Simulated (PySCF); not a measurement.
Structure revision by computed shifts

A compound C$_{4}$H$_{5}$ClOSi gives the data below (simulated from a calculation) and was assigned the structure `O=CC1=C[SiH2][C@H]1Cl`.

¹³C{¹H} NMR (computed): δ 223.0 (C), 136.6 (CH), 121.8 (CH), 72.8 (C).

¹H NMR (500 MHz, computed): δ 6.62 (d, 1H), 6.10 (m, 1H), 4.33 (d, 3H).

Calculated, not measured (PySCF): σ from GIAO-PBE0/pcSseg-1, geometry: GFN2-xTB. One computed conformer, fast rotation and ring inversion assumed for equivalent nuclei, no relativistic terms, no solvent.

Scale: ¹H and ¹³C against TMS (reference shieldings calculated alike).

(1) Compare with the shifts computed for the proposed structure, pairing carbons in order of shift.

(2) Which isomer fits?

## Answers

(1) Mapped SMILES: `[O:1]=[CH:2][C:3]1=[CH:4][SiH2:5][C@H:6]1[Cl:7]`. Hydrogens are named by the atom that carries them.

```csv
atom,computed for proposal,given list,difference
C2,192.0,223.0,-31.0
C3,169.6,136.6,+33.0
C4,162.5,121.8,+40.7
C6,47.1,72.8,-25.7
```

The rms difference is 33.1 ppm and the largest +40.7 ppm at C4 (β carbon of a C=C–C=O unit). The carbon types in order of shift don't match either: CH, C, CH, CH for the proposal against C, CH, CH, C in the data. The proposal doesn't fit.

(2) SMILES [SiH3]/C=C/C(=C=O)Cl.

Carbon types of the structure: 2 × C, 2 × CH, leaving 3 H on heteroatoms. δC 223.0: central carbon of a ketene. δC 136.6, 121.8: alkene CH; an sp2 carbon of a C=C bond. δC 72.8: terminal carbon of a ketene. δH 6.62, 6.10: hydrogen on an alkene CH; a vinylic proton, deshielded by the sp2 carbon and the C=C anisotropy.

Other isomers checked: Cl/C=C1\C=CO[SiH2]1 (rms 36.8 ppm); Cl[SiH2]c1ccco1 (rms 41.9 ppm).

The data come from this structure; uniqueness wasn't tested.

Carbons that carry Cl, above all several Cl atoms, come out too deshielded, partly because spin–orbit coupling is missing. Shifts are as computed. Against solution values, carbons near 30 ppm lie about +3 ppm off and those near 130 ppm about +5 ppm; carbons on Cl a further +6 ppm. Of 1211 compounds with measured shifts, 218 miss one by over three times the rms of a fit or turn the order of signals round; such compounds aren't used in these exercises. No couplings were computed; multiplicities are counted from neighbouring protons, with m where these are inequivalent, close in shift, in a saturated or five-membered ring or joined by F or P, and br s for small geminal =CH2 splittings.

Time and hardware: 4 timed runs behind this (PBE0/pcSseg-1 NMR shielding; inputs of 12 atoms) needed 17 to 35 s of wall time each, on one thread of various AMD EPYC and Arm Neoverse processors (where recorded). Some hosts were shared, so the times are rough.
